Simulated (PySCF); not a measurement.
F$_{3}$In (SMILES [F][In]([F])[F]), singlet, at a GFN2-xTB geometry (such geometries of metal compounds can be far from the true shape) (all electrons, no relativity). Base run: HF/STO-3G (PySCF).

Geometry (Å):
```xyz
4

In     0.0000     0.0000     0.0000
F     -1.6777    -1.0203     0.0303
F      0.0152     1.8450    -0.6726
F      1.6625    -0.8247     0.6424
```
All else is at PySCF's defaults.
Base energy -5976.98455 Eh.

The base run was repeated with changes; each row names its change, and settings that it needs were set with it.

```csv
change,ΔE vs base (kcal/mol),<S^2>,SCF cycles,outcome
base,0.000,0.000,8,converged
reference = unrestricted,0.000,0.000,10,converged
charge = 1; multiplicity = 4,292.4,3.763,10,converged
charge = 0; multiplicity = 5,254.9,6.006,10,converged
charge = 2; multiplicity = 1,620.1,0.000,40,converged
charge = -1; multiplicity = 2; reference = restricted open-shell,167.9,0.750,8,converged
charge = 1; multiplicity = 2; reference = restricted open-shell,-,-,50,not converged
charge = 0; multiplicity = 3,106.8,2.053,22,converged
charge = -1; multiplicity = 2,162.4,0.797,9,converged
charge = 1; multiplicity = 2,142.7,0.762,29,converged
```

Open shells are given as the SCF converged; they aren't shown to be the lowest states, and a large step between rows can be another state.

All states are at the same geometry, so the differences are vertical. Another spin state of an ion may lie lower. Anions depend strongly on diffuse functions, and one that lies above the neutral species isn't bound at this level. A row whose <S^2> is well above S(S+1) is a mixture of spin states.
